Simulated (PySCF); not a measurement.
**Stretching CdAt**

Set-up: PySCF, scalar-relativistic core potentials, basis sets Cd def2-SVP with ECP28, At def2-SVP with ECP60. Energies in eV from Cd + At in their ground configurations at the same level. State: ²Σ⁺ (doublet), unpaired electrons σ ↑.

All columns are PBE0. A positive dipole means Cd(−)At(+).

```json
{"R (Å)": "2.422", "E (eV)": "-0.398", "μ (D)": "-1.33", "Mulliken charge on Cd (basis-dependent)": "0.22", "HOMO (eV)": "-5.68", "LUMO (eV)": "-3.13", "Mayer bond order": "1.18", "⟨S²⟩": "0.75"}
{"R (Å)": "2.534", "E (eV)": "-0.818", "μ (D)": "-1.78", "Mulliken charge on Cd (basis-dependent)": "0.25", "HOMO (eV)": "-5.83", "LUMO (eV)": "-3.33", "Mayer bond order": "1.11", "⟨S²⟩": "0.75"}
{"R (Å)": "2.647", "E (eV)": "-1.031", "μ (D)": "-2.23", "Mulliken charge on Cd (basis-dependent)": "0.27", "HOMO (eV)": "-5.97", "LUMO (eV)": "-3.53", "Mayer bond order": "1.05", "⟨S²⟩": "0.75"}
{"R (Å)": "2.732", "E (eV)": "-1.099", "μ (D)": "-2.55", "Mulliken charge on Cd (basis-dependent)": "0.29", "HOMO (eV)": "-6.06", "LUMO (eV)": "-3.67", "Mayer bond order": "1.00", "⟨S²⟩": "0.75"}
{"R (Å)": "2.816", "E (eV)": "-1.112", "μ (D)": "-2.84", "Mulliken charge on Cd (basis-dependent)": "0.30", "HOMO (eV)": "-6.16", "LUMO (eV)": "-3.80", "Mayer bond order": "0.96", "⟨S²⟩": "0.75"}
{"R (Å)": "2.901", "E (eV)": "-1.087", "μ (D)": "-3.11", "Mulliken charge on Cd (basis-dependent)": "0.30", "HOMO (eV)": "-6.24", "LUMO (eV)": "-3.93", "Mayer bond order": "0.92", "⟨S²⟩": "0.76"}
{"R (Å)": "3.013", "E (eV)": "-1.016", "μ (D)": "-3.40", "Mulliken charge on Cd (basis-dependent)": "0.30", "HOMO (eV)": "-6.35", "LUMO (eV)": "-4.08", "Mayer bond order": "0.86", "⟨S²⟩": "0.76"}
{"R (Å)": "3.154", "E (eV)": "-0.895", "μ (D)": "-3.67", "Mulliken charge on Cd (basis-dependent)": "0.30", "HOMO (eV)": "-6.48", "LUMO (eV)": "-4.24", "Mayer bond order": "0.79", "⟨S²⟩": "0.76"}
{"R (Å)": "3.323", "E (eV)": "-0.736", "μ (D)": "-3.82", "Mulliken charge on Cd (basis-dependent)": "0.28", "HOMO (eV)": "-6.53", "LUMO (eV)": "-4.40", "Mayer bond order": "0.70", "⟨S²⟩": "0.76"}
{"R (Å)": "3.548", "E (eV)": "-0.542", "μ (D)": "-3.75", "Mulliken charge on Cd (basis-dependent)": "0.24", "HOMO (eV)": "-6.54", "LUMO (eV)": "-4.57", "Mayer bond order": "0.57", "⟨S²⟩": "0.76"}
```

A fit through these points gives, at Re = 2.799 Å, μ = -2.78 D and dμ/dR = -3.41 D/Å; the reduced mass is 73.85 u.

Question: How strong is the fundamental in the double-harmonic approximation, I = 42.26·(dμ/dR)²/μred km/mol?

Answer: I = 42.26·(-3.41)²/73.85 = 6.65 km/mol at PBE0.

These are scalar-relativistic numbers at best; spin–orbit coupling would shift them, the dissociation energy most. The state was picked by a PBE0 search and need not be the measured ground state.
